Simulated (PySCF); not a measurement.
## Spin states and ions at one geometry of [La(C4H4)]+

PySCF 2.14.0, RKS PBE0, La def2-SVP with ECP46, C def2-SVP, H def2-SVP; non-relativistic Hamiltonian with scalar-relativistic core potentials where named; density fitting; no spin-orbit coupling; singlets restricted, open shells unrestricted. The geometry is relaxed for charge +1, singlet, vacuum:

```xyz
9

La    0.0000    0.0000   -0.5726
C     1.0236    0.0000    1.7388
C     0.0000    1.0236    1.7388
C    -1.0236    0.0000    1.7388
C     0.0000   -1.0236    1.7388
H     2.1063    0.0000    1.8834
H     0.0000    2.1063    1.8834
H    -2.1063    0.0000    1.8834
H     0.0000   -2.1063    1.8834
```

Energies count from the relaxed state; an electron taken off or put on is at rest in vacuum. Charges and spins are Mulliken's.

| state | energy (eV) | spin squared | charge on La1 (e) | spin on La1 (e) | dipole about the centre of mass (D) |
| --- | --- | --- | --- | --- | --- |
| charge +1, singlet, vacuum | 0.00 | 0.00 | 1.13 | 0.00 | 5.85 |
| charge +2, doublet, vacuum | 11.76 | 0.77 | 1.53 | 0.30 | 2.20 |
| charge 0, doublet, vacuum | -4.50 | 0.75 | 0.51 | 0.97 | 6.94 |

Problem. What does the state charge +1, triplet, vacuum give?

Solution. energy (eV) 1.54, spin squared 2.00, charge on La1 (e) 0.97, spin on La1 (e) 1.07, dipole about the centre of mass (D) 3.69.

With an electron taken off (doublet) the charges change, summed by element, by La +0.40 e, C +0.28 e, H +0.32 e. The vertical ionisation energy is 11.76 eV, against −ε(HOMO) = 9.77 eV of the relaxed state. The level lies 2.0 eV too high, as is usual for semilocal functionals and global hybrids, which keep a self-interaction error.

With an electron put on (doublet) the charges change, summed by element, by La -0.62 e, C -0.11 e, H -0.27 e. The vertical electron affinity is 4.50 eV, against −ε(LUMO) = 6.28 eV of the relaxed state.

Open shells may have lower solutions than those found.

Cost: 5 timed runs behind this (inputs of 9 atoms) needed 3.4 to 25 s of wall time each (median 5.6 s), on 2 threads of Arm Neoverse V1. The hosts were shared with other jobs.
